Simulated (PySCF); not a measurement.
All of these have the formula C6H7F2N. Method used: TDDFT PBE0/def2-SVPD, vertical, gas phase, core orbitals frozen in the response in PySCF 2.14.0, density-fitted response routines. Geometries: GFN2-xTB; one conformer of each isolated species. Triplets are in the Tamm–Dancoff approximation.

A. `CN1C=CC(C(F)F)=C1`
B. `[H]/N=C1\C=C(C(F)F)CC1`
C. `F[C@H](C#N)C/C(=C\C)F`

Lowest singlet levels (six at most, fewer where fewer were computed) with oscillator strengths:

1. 284 nm (f 0.003); 214 nm (f 0.422); 181 nm (f 0.000); 179 nm (f 0.001); 175 nm (f 0.040); 172 nm (f 0.033 summed over 2 states) [of 8 roots; the last level is left out, as the window may have cut its degenerate partner]; T1 3.48 eV
2. 206 nm (f 0.031); 186 nm (f 0.004); 177 nm (f 0.167); 169 nm (f 0.121); 169 nm (f 0.002); 164 nm (f 0.051); T1 4.29 eV
3. 206 nm (f 0.001); 202 nm (f 0.076); 194 nm (f 0.025); 184 nm (f 0.007); 182 nm (f 0.015); 176 nm (f 0.023); T1 4.28 eV

Question: Which spectrum belongs to which structure?

Answer: 1 = B, 2 = C, 3 = A.
- A: S1 at 6.01 eV, HOMO→LUMO+1 (97%); Löwdin shares by element: HOMO carbon 82% or more (atoms not listed hold the other 18%); LUMO carbon 48% or more, nitrogen 18% (atoms not listed hold the other 34%); HOMO -6.53 and LUMO 0.30 eV.
- B: S1 at 4.36 eV, HOMO→LUMO (98%); Löwdin shares by element: HOMO nitrogen 61%, carbon 20% or more, hydrogen 8% or more; LUMO carbon 59% or more, nitrogen 18% (atoms not listed hold the other 22%); HOMO -7.56 and LUMO -1.61 eV.
- C: S1 at 6.02 eV, HOMO→LUMO (90%), HOMO→LUMO+1 (8%); Löwdin shares by element: HOMO carbon 70% or more, fluorine 13% or more (atoms not listed hold the other 17%); LUMO carbon 34% or more, nitrogen 24%, fluorine 11% or more (atoms not listed hold the other 31%); HOMO -7.57 and LUMO -0.55 eV.
A and C have S1 within 0.01 eV of each other; their strongest listed levels stand at 6.14 eV (f 0.076) and 7.01 eV (f 0.167).

Timing: 3 timed runs behind this (TDDFT PBE0/def2-SVPD; inputs of 16 atoms) took 90 to 98 s of wall time each, on one thread of Arm Neoverse N1 (where recorded). Some hosts were shared, so the times are rough.
